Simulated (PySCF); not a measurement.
Electronic structure of At (astatine, neutral) at the UHF level

Configuration: [Xe] 4f14 5d10 6s2 6p5, 2P determinant. Computed with PySCF 2.14 in cc-pVTZ-PP with ECP60MDF (5s4p3d1f, 39 functions), with scalar relativity through the core potential.

```json
{
  "Total energy": "-261.360064 hartree",
  "One-electron energy": "-454.4835 hartree",
  "Hartree (Coulomb) energy": "211.4576 hartree",
  "Exchange energy": "-18.3342 hartree",
  "⟨S²⟩": "0.7576",
  "⟨L²⟩": "2.032",
  "Sum of ⟨r⟩": "35.65 bohr",
  "Sum of ⟨r²⟩": "70.07 bohr²",
  "Traceless quadrupole moment −½Σ⟨3z² − r²⟩ along its main axis": "3.05 e·bohr²",
  "Time after the integrals": "0.17 s of wall time on 1 thread of Neoverse-V1 (shared host)"
}
```

| shell | electrons | mean orbital energy (hartree) | spread (hartree) | rms radius, mean of both spins (bohr) |
| --- | --- | --- | --- | --- |
| 5s α | 1 | -7.81501 | 0 | 0.851 |
| 5s β | 1 | -7.80777 | 0 | 0.851 |
| 5p α | 3 | -5.10415 | 0.02224 | 0.960 |
| 5p β | 3 | -5.09830 | 0.00601 | 0.960 |
| 5d α | 5 | -1.82616 | 0.02680 | 1.20 |
| 5d β | 5 | -1.81935 | 0.01405 | 1.20 |
| 6s α | 1 | -0.97821 | 0 | 2.14 |
| 6s β | 1 | -0.89778 | 0 | 2.14 |
| 6p α | 3 | -0.39510 | 0.05464 | 2.81 |
| 6p β | 2 | -0.35882 | 0 | 2.81 |

Energies and moments cover only the electrons outside the core potential. Spin-orbit coupling, absent here, splits the open shell strongly.
